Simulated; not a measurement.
Species: Hs II. Configuration: [Rn] 5f14 6d5 7s2.

Method: scalar-relativistic Kohn-Sham, Slater X-alpha with alpha = 0.777, spin-unpolarised, spherical densities, point nucleus; computed with a radial shooting solver on a logarithmic mesh with Libxc functionals.

Energy parts (eV):
total: -1161757.78
kinetic: 1511521.58
electron-nucleus: -3071760.56
Hartree: 417727.91
exchange: -19246.71

Orbitals (lengths in bohr, moments of r in powers of bohr; <r^-3> diverges for s and p1/2; r(max) is where P^2 peaks):
| orbital | occ. | eigenvalue (eV) | r(max) | <r^-3> |
|---|---|---|---|---|
| 1s | 2 | -175278.7 | 0.005745 | - |
| 2s | 2 | -35097.28 | 0.03661 | - |
| 2p | 6 | -26896.94 | 0.03345 | 97900 |
| 3s | 2 | -9317.638 | 0.1055 | - |
| 3p | 6 | -7120.582 | 0.1132 | 25390 |
| 3d | 10 | -5714.170 | 0.09347 | 2346 |
| 4s | 2 | -2611.527 | 0.2338 | - |
| 4p | 6 | -1900.415 | 0.2595 | 7257 |
| 4d | 10 | -1364.393 | 0.2619 | 629.1 |
| 4f | 14 | -851.2961 | 0.2213 | 147.5 |
| 5s | 2 | -657.2351 | 0.4681 | - |
| 5p | 6 | -423.0369 | 0.5334 | 2018 |
| 5d | 10 | -231.2212 | 0.5886 | 151.7 |
| 6s | 2 | -117.3532 | 0.9458 | - |
| 6p | 6 | -58.0503 | 1.153 | 364.9 |
| 5f | 14 | -55.0994 | 0.6663 | 23.85 |
| 7s | 2 | -15.9372 | 2.247 | - |
| 6d | 5 | -14.5147 | 1.555 | 14.15 |

The highest occupied level is 6d at -14.515 eV. The density falls to 0.001 e/bohr^3 at r = 4.25 bohr. Summed over all electrons, <r^2> = 70.09 bohr^2, which gives a Langevin (diamagnetic) susceptibility term of -55.5 x 10^-6 cm^3/mol.

The run behind this needed 0.23 s (wall time) on one thread (processor not recorded).
